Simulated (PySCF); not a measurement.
Identify the compound

The spectra below were simulated for a compound C2H12O2SSi3.

1H NMR (600 MHz, computed): δ 4.08 (s, 9H), 2.76 (s, 3H).

13C{1H} NMR (computed): δ 43.3 (CH3), 28.9 (C).

- PBE0/pcSseg-1 with gauge-including orbitals
- geometry from PBE0-D3(BJ)/def2-SVP
- program: PySCF 2.14.0 with density-fitted response routines
- single conformer, no relativistic terms, one averaged value for each set of equivalent atoms, no solvent model

Scale: TMS for 1H (σ = 31.27 ppm), 13C (σ = 184.41 ppm) (reference shieldings calculated alike).

Propose a structure and justify it.

Answers


- The formula gives 0 degrees of unsaturation.
- 2 carbon signals for 2 carbons: no two carbons are equivalent.
- Carbon types of the structure: 1 × C, 1 × CH3, leaving 9 H on heteroatoms.
- δC 43.3: methyl carbon bonded to S.
- δC 28.9: fully substituted sp3 carbon bonded to S and 3 Si.
- δH 4.08: hydrogen on a silicon bonded to C.
- δH 2.76: hydrogen on a methyl carbon bonded to S.

Structure: `S(C)(=O)(=O)C([SiH3])([SiH3])[SiH3]`.

The data come from this structure; uniqueness wasn't tested.

Shifts are as computed. Against solution values, carbons near 30 ppm lie about +2 ppm off and those near 130 ppm about +5 ppm. Of 1309 compounds with measured shifts, 239 miss one by over three times the rms of a fit or turn the order of signals round; such compounds aren't used in these exercises. No couplings were computed; multiplicities are counted from neighbouring protons, with m where these are inequivalent, close in shift, in a saturated or five-membered ring or joined by F or P, and br s for small geminal =CH2 splittings.

The PBE0/pcSseg-1 NMR shielding run behind this (20 atoms in its input) took 93 s (wall time) on one thread of Arm Neoverse N1, with a peak memory of 1.1 GiB. The host was shared with other jobs, which can slow a run.
